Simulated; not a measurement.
Values are calculated unless marked as measured or tabulated.
Es IV, 96 electrons, occupied as [Rn] 5f10. Code: a radial shooting solver on a logarithmic mesh with Libxc functionals. Model: scalar-relativistic Kohn-Sham, LDA (Slater exchange, Perdew-Wang correlation), spin-unpolarised, spherical densities, point nucleus.

Normalised radial functions P(r) = r R(r), r in bohr:

```
   r/bohr * 5s, o 6s, + 5f (the largest magnitude, 1.62, reaches the edge; | marks zero, & curves that meet)
 0.001054                             + o*
 0.001217                             + o *
 0.001417                             + o *
 0.001636                             + o *
 0.001889                             + o  *
 0.002182                             + o  *
  0.00254                             + o  *
 0.002934                             + o  *
 0.003388                             + o  *
 0.003913                             + o   *
 0.004555                             + o   *
 0.005261                             + o  *
 0.006075                             + o  *
 0.007016                             + o  *
 0.008168                             + o *
 0.009433                             +o *
  0.01089                             +o*
  0.01258                             &*
  0.01453                            *&
  0.01692                          * o+
  0.01954                         * o +
  0.02256                       *  o  +
  0.02606                      *   o  +
  0.03033                     *   o   +
  0.03503                     *   o   +
  0.04046                      *   o  +
  0.04672                         * o |+
  0.05439                            *o+
  0.06282                             |& *
  0.07255                             | +o   *
  0.08378                             |  + o    *
  0.09754                             |   +o     *
   0.1126                             |   o+    *
   0.1301                             | o  *+
   0.1502                            &|       +
   0.1749                    *    o   |        +
    0.202               *      o      |        +
   0.2333             *        o      |        +
   0.2694                *       o    |      +
   0.3111                         *  o|    +
   0.3622                             |+   o *
   0.4183                          +  |        o        *
   0.4831                     +       |         o              *
   0.5579                 +           |       o                  *
   0.6495              +              | o                     *
   0.7501            +           o    |                  *
   0.8663            +    o           |           *
        1            o+               |      *
    1.165           o  +              |  *
    1.345            o    +           |*
    1.553               o   +         *
    1.794                   o +       *
    2.089                       o+    *
    2.412                         +o  *
    2.786                           & *
    3.217                            &*
    3.745                            +&
    4.325                             &
    4.995                             &
```

5s: eigenvalue -450.62 eV, 4 radial nodes at r = 0.0134, 0.0562, 0.146, 0.330 bohr, <r> = 0.577 bohr, 90 % of the charge inside 0.812 bohr. 6s: eigenvalue -87.549 eV, 5 radial nodes at r = 0.0133, 0.0560, 0.144, 0.316, 0.673 bohr, <r> = 1.26 bohr, 90 % of the charge inside 1.79 bohr. 5f: eigenvalue -34.128 eV, 1 radial node at r = 0.377 bohr, <r> = 1.09 bohr, 90 % of the charge inside 1.73 bohr.

Time and hardware: the calculation behind this took 0.26 s of wall time on one thread (processor not recorded).
